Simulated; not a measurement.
Values are calculated unless marked as measured or tabulated.
How relativity changes the ionisation of the californium ion Cf77+ ([Ar] 3d3) to Cf78+ ([Ar] 3d2). Spin-unpolarised spherical Kohn-Sham, PBE, point nucleus unless stated (finite: rms radius 5.8435 fm), a radial shooting solver on a logarithmic mesh with Libxc functionals. A level marked "c x" has the speed of light scaled by that factor and shares open shells by 2j + 1; other Dirac levels either fill j = l - 1/2 first or share by 2j + 1.

level                               E(Cf77+) (hartree)  E(Cf78+) (hartree)  IE (eV)   HOMO  <r> HOMO (bohr)
non-rel.                                   -22901.5745         -22531.6114  10067.2     3d           0.1219
scalar-rel.                                -25884.3464         -25510.0387  10185.4     3d           0.1188
scalar-rel., finite nucleus                -25851.8062         -25477.4844  10185.8     3d           0.1188
Dirac, 2j+1 shares                         -26039.4263         -25665.1944  10183.4  3d5/2           0.1207
Dirac, low j first                         -26058.3618         -25677.9962  10350.3  3d3/2           0.1158
Dirac, 2j+1 shares, finite nucleus         -26006.0931         -25631.8449  10183.8  3d5/2           0.1207
Dirac, c x 1.25                            -24665.2990         -24292.5143  10144.0  3d5/2           0.1210
Dirac, c x 2                               -23516.4787         -23145.3892  10097.9  3d5/2           0.1215

NIST Atomic Spectra Database: 10330 eV (theoretical). The relativistic part of the total energy of Cf77+ is -3105 hartree (Dirac, 2j+1 shares, finite nucleus), 14 % of the non-relativistic value. Spin polarisation and multiplet splitting of open shells are left out at every level.

Beside tabulated values, note that relativity, absent from the non-relativistic runs, is large for the heavy elements, and spin-unpolarised runs miss the spin-polarisation part of the exchange energy of open shells, and scalar-relativistic runs lack spin-orbit coupling.

Timing: 16 timed runs behind this needed 0.06 to 0.08 s of wall time each (median 0.08 s), on one thread of Intel Xeon Platinum 8375C. The hosts were shared with other jobs.
